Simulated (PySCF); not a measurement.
**Does the structure fit the spectrum?**

A compound C$_{5}$H$_{12}$Si gives the data below (simulated from a calculation) and was assigned the structure `C1CC[SiH2]CC1`.

¹³C{¹H} NMR (computed): δ 32.2 (CH2, 2C), 29.1 (CH), 25.2 (CH3), 9.0 (CH).

¹H NMR (300 MHz, computed): δ 3.85 (d, 3H), 2.49 (m, 1H), 1.94 (m, 2H), 1.93 (m, 2H), 1.73 (m, 1H), 1.11 (d, 3H).

One computed conformer, one averaged value for each set of equivalent atoms, no solvent, non-relativistic. Structure optimised with GFN2-xTB; σ from GIAO-PBE0/pcSseg-1; PySCF.

Shifts are taken against calculated references (same method and geometry level): TMS for ¹H, ¹³C.

**Question.** Compare with the shifts computed for the proposed structure, pairing carbons in order of shift.

**Answer.** Atoms are numbered as in `[CH2:1]1[CH2:2][CH2:3][SiH2:4][CH2:5][CH2:6]1`; H(Xn) means a hydrogen on atom n.

```csv
atom,computed for proposal,given list,difference
C1,33.6,32.2,+1.4
C2,29.5,32.2,-2.7
C6,29.5,29.1,+0.4
C3,11.3,25.2,-13.9
C5,11.3,9.0,+2.3
```

The rms difference is 6.5 ppm and the largest -13.9 ppm at C3 (sp3 CH2 bonded to Si). The proposal also would give 3 carbon signals, not 4. The carbon types in order of shift don't match either: CH2, CH2, CH2, CH2, CH2 for the proposal against CH2, CH2, CH, CH3, CH in the data. The proposal doesn't fit.

**Question.** Which isomer fits?

**Answer.** `C[C@H]1C[C@H]([SiH3])C1`.

- Carbon types of the structure: 2 × CH, 2 × CH2, 1 × CH3, leaving 3 H on heteroatoms.
- δC 32.2: sp3 CH2 in a ring; aliphatic region, no heteroatom directly attached.
- δC 29.1: sp3 CH in a ring; a saturated carbon with 3 carbon neighbours and no heteroatom attached.
- δC 9.0: sp3 CH bonded to Si; an electropositive neighbour leaves it electron-rich and shielded.
- δH 1.11: hydrogen on a methyl carbon; far from electronegative atoms and π systems.

Other isomers checked: C[C@@H]1C[SiH2][C@@H]1C (rms 6.5 ppm).

The shifts were computed for this structure.

Shifts are as computed. Against solution values, carbons near 30 ppm lie about +3 ppm off and those near 130 ppm about +5 ppm. Of 1211 compounds with measured shifts, 218 miss one by over three times the rms of a fit or turn the order of signals round; such compounds aren't used in these exercises. Multiplicities follow the n + 1 count of equivalent neighbours, as no J values were calculated; m marks all less simple cases, F and P coupling included.

Cost: 3 timed runs behind this (PBE0/pcSseg-1 NMR shielding; inputs of 18 atoms) took 20 to 76 s of wall time each, on one thread of Intel Xeon at 2.5 GHz (where recorded). Some hosts were shared, so the times are rough.
